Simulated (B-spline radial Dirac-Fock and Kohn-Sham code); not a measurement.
# Relativistic shifts of the levels of Th⁵³⁺

System: the Th⁵³⁺ ion in the configuration 1s2 2s2 2p6 3s2 3p6 3d10 4s2 4p6 4d1.

Both columns are ΔSCF binding energies of the configuration average from an atomic code on a B-spline grid: non-relativistic Hartree-Fock with a point nucleus, and Dirac-Fock with a finite nucleus and the Coulomb interaction alone, averaged over the two j levels with weights 2j+1.

```
shell  Hartree-Fock (eV)  Dirac-Fock (eV)  shift (eV)  shift (%)
   1s            99406.6         113227.4   +13820.78     +13.90
   2s            19634.9          23460.2    +3825.24     +19.48
   2p            19055.9          20388.5    +1332.64      +6.99
   3s             6947.3           7980.4    +1033.09     +14.87
   3p             6675.6           7088.8     +413.19      +6.19
   3d             6180.5           6178.9       -1.59      -0.03
   4s             3378.3           3741.2     +362.97     +10.74
   4p             3243.7           3397.8     +154.10      +4.75
   4d             3038.4           3054.5      +16.05      +0.53
```

Relativity binds 1s, 2s, 2p, 3s, 3p, 4s, 4p, 4d more strongly, among those listed most of all 2s in relative terms, and 3d more weakly, because the contracted s and p shells screen the nucleus better.

Values without a named source are computed, but for edge energies of neutral atoms, which are taken from tables.
